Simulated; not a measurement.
Consider the formal exchange of groups at a Zn–O bond: `C#C[O][Zn][CH3]` + `CCN` → `[CH3][Zn][NH2]` + `C#COCC`.

Isolated molecules relaxed with PBE0-D4/def2-TZVP; ΔE leaves out vibrations. CBS: MP2 limit from def2 TZ/QZ plus the TZ coupled-cluster correction, frozen cores. Functionals use def2-TZVPP. Scalar relativity is left out up to krypton. One conformer a species, not always the lowest.

| level | ΔE (kcal/mol) | difference from CCSD(T)/CBS |
| --- | --- | --- |
| PBE-D4 | 13.5 | -0.5 |
| r2SCAN-D4 | 14.0 | 0.0 |
| HF/def2-TZVPP | 18.2 | 4.2 |
| MP2/def2-TZVPP | 13.6 | -0.4 |
| SCS-MP2/def2-TZVPP | 14.2 | 0.2 |
| HF/def2-QZVPP | 18.4 | 4.4 |
| MP2/def2-QZVPP | 13.5 | -0.5 |
| SCS-MP2/def2-QZVPP | 14.1 | 0.1 |
| MP2/CBS(def2) | 13.3 | -0.7 |
| CCSD/CBS(def2) | 14.6 | 0.6 |
| CCSD(T)/CBS | 14.0 | 0 |

Largest T1 diagnostic among the species: 0.016.

From PBE to PBE0 (25 % exact exchange), in def2-TZVPP and without D4, ΔE moves by +1.2 kcal/mol. In def2-TZVPP, CCSD(T) changes the Hartree–Fock value by −3.8 kcal/mol (the triples alone add −0.6 kcal/mol) and MP2 changes it by −4.6 kcal/mol.

CCSD(T)/CBS has its own doubt, a few kJ/mol, so smaller differences from it don't rank the levels.

Wall times of runs on species here: PBE0-D4/def2-TZVP vibrational analysis (3 runs), 43 to 68 s each. They ran on 2 to 4 threads of AMD EPYC 7R13 or Arm Neoverse V2 (where recorded), plus one NVIDIA H100 GPU for one of the runs. Some shared hosts and GPUs; development build.
